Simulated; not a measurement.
The numbers below are computed, except where a source is named.
Pr2+, configuration [Xe] 4f3 (the NIST ground configuration).

Level of theory: Dirac Kohn-Sham, PBEsol, spin-unpolarised, spherical densities, finite nucleus; open shells are shared between the two j in proportion to 2j + 1; Fermi nuclear charge, rms radius 4.8919 fm (a radial shooting solver on a logarithmic mesh with Libxc functionals).

Energy parts (eV):
| part | energy |
|---|---|
| total | -251381.59 |
| kinetic | 270338.24 |
| electron-nucleus | -612761.46 |
| Hartree | 96835.42 |
| exchange-correlation | -5793.79 |

Orbitals (lengths in bohr, moments of r in powers of bohr; <r^-3> diverges for s and p1/2):
orbital     occ.  eigenvalue (eV)      <r^2>  <r^-3>  small-component weight
1s1/2          2        -41768.48  0.0007901       -                4.78e-02
2s1/2          2        -6727.677    0.01248       -                1.04e-02
2p1/2          2        -6360.188   0.009135       -                1.04e-02
2p3/2          4        -5878.282    0.01039    7506                9.80e-03
3s1/2          2        -1461.035    0.08475       -                3.21e-03
3p1/2          2        -1304.594    0.07967       -                3.15e-03
3p3/2          4        -1209.133    0.08712    1528                2.97e-03
3d3/2          4        -935.7802    0.07097   251.9                2.85e-03
3d5/2          6        -915.1958    0.07308   228.2                2.80e-03
4s1/2          2        -300.2640     0.4378       -                9.93e-04
4p1/2          2        -241.7279     0.4669       -                9.24e-04
4p3/2          4        -221.1400     0.5084   330.4                8.64e-04
4d3/2          4        -124.9900     0.6055   45.13                7.14e-04
4d5/2          6        -121.3803     0.6224   40.46                6.98e-04
5s1/2          2         -51.7335      2.547       -                2.11e-04
5p1/2          2         -36.1170      3.244       -                1.67e-04
5p3/2          4         -33.2817      3.574   45.08                1.52e-04
4f5/2    1.28571         -14.0530      1.745   4.412                3.42e-04
4f7/2    1.71429         -13.7050      1.801   4.267                3.35e-04
5d3/2          0         -13.5818      7.847   3.097                7.04e-05
5d5/2          0         -13.3389      8.089   2.755                6.83e-05
6s1/2          0         -13.0221      15.48       -                3.98e-05

The highest occupied level is 4f7/2 at -13.705 eV. For comparison, the ionisation energy in NIST's Atomic Spectra Database is 21.624 eV (measured). In exact Kohn-Sham theory the highest level is minus the ionisation energy, but local and semilocal functionals leave it too shallow, through self-interaction and a potential that decays too fast; potentials with the right tail come closer. The density falls to 0.001 e/bohr^3 at r = 3.64 bohr. Summed over all electrons, <r^2> = 42.69 bohr^2, which gives a Langevin (diamagnetic) susceptibility term of -33.8 x 10^-6 cm^3/mol. The electron density at the nucleus is 4.163e+05 e/bohr^3.

Beside tabulated values, note that spin-unpolarised runs miss the spin-polarisation part of the exchange energy of open shells.

The run behind this took 0.12 s of wall time on one thread (processor not recorded).
